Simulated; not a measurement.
Reaction (redistribution): `C=N[SiH](N)Cl` + `N[SiH](O)[SbH2]` → `N[Si@H](Cl)[Si@@H](N)O` + `C=[N][SbH2]`

Calculated with an electronic-structure code (gas phase, PBE0-D4/def2-TZVP geometries, no zero-point term in ΔE). CBS: MP2 limit from def2 TZ/QZ plus the TZ coupled-cluster correction, frozen cores. DFT in def2-TZVPP. B3LYP here is the variant with VWN-RPA as its local correlation; programs differ in this. def2 core potentials past Kr. For Sb outer-core shells are correlated without core-valence functions, which leaves a few kJ/mol of doubt a bond. Each species was taken in one conformer, which may not be the lowest.

Task: Is it downhill or uphill in electronic energy at CCSD(T)/CBS, and by how much? (Best estimate.)

Result: the program gave: Uphill: ΔE = +1.10 eV.

Task: What do these levels give: PBE0-D4, B3LYP-D4, PBE, B3LYP, SCS-MP2/def2-QZVPP, HF/CBS(def2)? (An estimate is asked.)

Result: Computed: PBE0-D4 1.05, B3LYP-D4 1.02, PBE 0.94, B3LYP 1.05, SCS-MP2/def2-QZVPP 1.12, HF/CBS(def2) 1.24 eV.

Largest T1 diagnostic among the species: 0.015.

From PBE to PBE0 (25 % exact exchange), in def2-TZVPP and without D4, ΔE moves by +0.12 eV. In def2-TZVPP, CCSD(T) changes the Hartree–Fock value by −0.18 eV (the triples alone add −0.04 eV) and MP2 changes it by −0.10 eV.

Wall-clock times of runs on species here: PBE0-D4/def2-TZVP vibrational analysis (3 runs), 72 s to 2.6 min each. They ran on 2 to 4 threads of Arm Neoverse V1 or Arm Neoverse V2 (where recorded). Some shared hosts; development build.
